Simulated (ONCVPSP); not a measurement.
# Configuration tests for Cm (ONCV)

- Element: Cm (Z = 96)
- Generator: ONCVPSP 4.0.1
- Type: optimised norm-conserving Vanderbilt (ONCV)
- Functional: PBE
- Relativity: scalar-relativistic
- Frozen core: [Xe] 4f14 5d10
- Valence charge: 18
- Reference configuration: 5f7 6s2 6p6 6d1 7s1.75 7p0.25
- Partial waves: 6s+7s: rc 2.15 bohr, ncon 4, nbas 7, qcut 4.6 1/bohr, 2 projectors; 6p+7p: rc 3.05 bohr, ncon 5, nbas 8, qcut 5.3 1/bohr, 2 projectors; 6d: rc 4.00 bohr, ncon 4, nbas 9, qcut 4.1 1/bohr, 2 projectors, debl 0.7 Ha; 5f: rc 1.50 bohr, ncon 3, nbas 8, qcut 12.5 1/bohr, 1 projector
- Local potential: polynomial inside 1.00 bohr (lpopt 5, dvloc0 0 Ha)
- Core correction: polynomial model core, fcfact 0.3

Energies are relative to the spin-unpolarised reference configuration 5f7 6s2 6p6 6d1 7s1.75 7p0.25; without spin polarisation the order of configurations can differ from experiment.

```json
{"valence configuration": "5f7 6s2 6p6 6d1 7s1 7p0", "charge": "+1", "ΔE all-electron (eV)": "6.281", "error AE − PS (meV)": "-4.4"}
{"valence configuration": "5f7 6s2 6p6 6d1 7s0 7p0", "charge": "+2", "ΔE all-electron (eV)": "19.113", "error AE − PS (meV)": "-17"}
{"valence configuration": "5f8 6s2 6p6 6d0 7s1 7p0", "charge": "+1", "ΔE all-electron (eV)": "2.152", "error AE − PS (meV)": "-78"}
```

What are ΔE and the potential's error for 5f7 6s2 6p6 6d1 7s2 7p0?

ΔE = -0.861 eV all-electron; the error (AE − PS) is +0.5 meV.

Levels in the configuration 5f8 6s2 6p6 6d0 7s1 7p0:

| level | all-electron (eV) | pseudo (eV) |
| --- | --- | --- |
| 5f | -9.465 | -9.461 |
| 6s | -59.091 | -58.908 |
| 6p | -29.761 | -29.672 |
| 7s | -9.140 | -9.128 |

Note: ghosts flagged at negative energy: s at -318.4 eV, p at -136.8 eV, d at -89.3 eV; no localised positive-energy state flagged. A true bound ghost makes a file unfit for plane-wave use.

Time and hardware: the ONCVPSP run behind this took 5.5 s on one thread (processor not recorded).
